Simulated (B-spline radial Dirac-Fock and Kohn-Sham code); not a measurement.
# Scattering functions of K⁺

System: the K⁺ ion, 1s2 2s2 2p6 3s2 3p6.

Input of the calculation (task.json; shells as n, l, electrons):

```json
{"items": [{
  "Z": 19,
  "q": 1,
  "cfg": [[1, 0, 2], [2, 0, 2], [2, 1, 6], [3, 0, 2], [3, 1, 6]],
  "A": 39,
  "rrms": 3.4349,
  "do": ["scatter"],
  "s": [0.0, 0.03, 0.04, 0.05, 0.07, 0.09, 0.11, 0.15, 0.19, 0.24, 0.31, 0.4, 0.51, 0.66, 0.85, 1.09, 1.41, 1.81, 2.33, 3.0, 3.86, 4.97, 6.4],
  "pz": [0, 0.1, 0.2, 0.3, 0.4, 0.5, 0.6, 0.8, 1.0, 1.2, 1.4, 1.6, 1.8, 2.0, 2.5, 3.0, 4.0, 5.0, 7.0, 10.0, 15.0, 20.0, 30.0, 40.0, 60.0, 100.0],
  "hv_scatter": [5000, 8047.8, 20000, 30000, 100000, 200000, 500000, 1000000]
}]}
```

Run with: `python xray_run.py task.json out`

Level of theory: relativistic Hartree-Fock (Dirac-Fock) wave functions, averaged over the configuration; an atomic code on a B-spline grid. f₀ is the Fourier transform of the spherical electron density, S the Waller-Hartree incoherent function, and s = sin θ/λ. The electron scattering factor follows from the Mott-Bethe formula f_e = 0.023934 Å⁻¹·(Z − f₀)/s².

```tsv
s (Å⁻¹)	f₀	S	f_e (Å)	tabulated f₀
0	18.000	0.000	–	18.001
0.03	17.872	0.155	30.004	17.872
0.04	17.773	0.273	18.349	17.774
0.05	17.649	0.421	12.939	17.649
0.07	17.325	0.796	8.184	17.325
0.09	16.912	1.256	6.169	16.912
0.11	16.426	1.777	5.092	16.426
0.15	15.297	2.901	3.939	15.297
0.19	14.069	4.023	3.269	14.068
0.24	12.560	5.311	2.676	12.561
0.31	10.739	6.850	2.057	10.740
0.4	9.055	8.396	1.488	9.054
0.51	7.797	9.740	1.031	7.799
0.66	6.755	11.022	0.673	6.762
0.85	5.684	12.319	0.441	5.670
1.09	4.387	13.669	0.294	4.382
1.41	3.010	14.938	0.192	3.022
1.81	2.015	15.861	0.124	2.010
2.33	1.463	16.507	0.077	1.462
3	1.174	17.010	0.047	1.186
3.86	0.931	17.434	0.029	0.931
4.97	0.664	17.740	0.018	0.656
6.4	0.412	17.906	0.011	–
```

Tabulated f₀: the analytical fit of Waasmaier and Kirfel, Acta Cryst. A51, 416 (1995). These are calculations too.

f₀ starts at the number of electrons, 18, and has fallen to half at s ≈ 0.40 Å⁻¹. The sum of ⟨r²⟩ over the electrons is 19.48 bohr². For an ion f_e diverges as s goes to zero, because of the net charge.
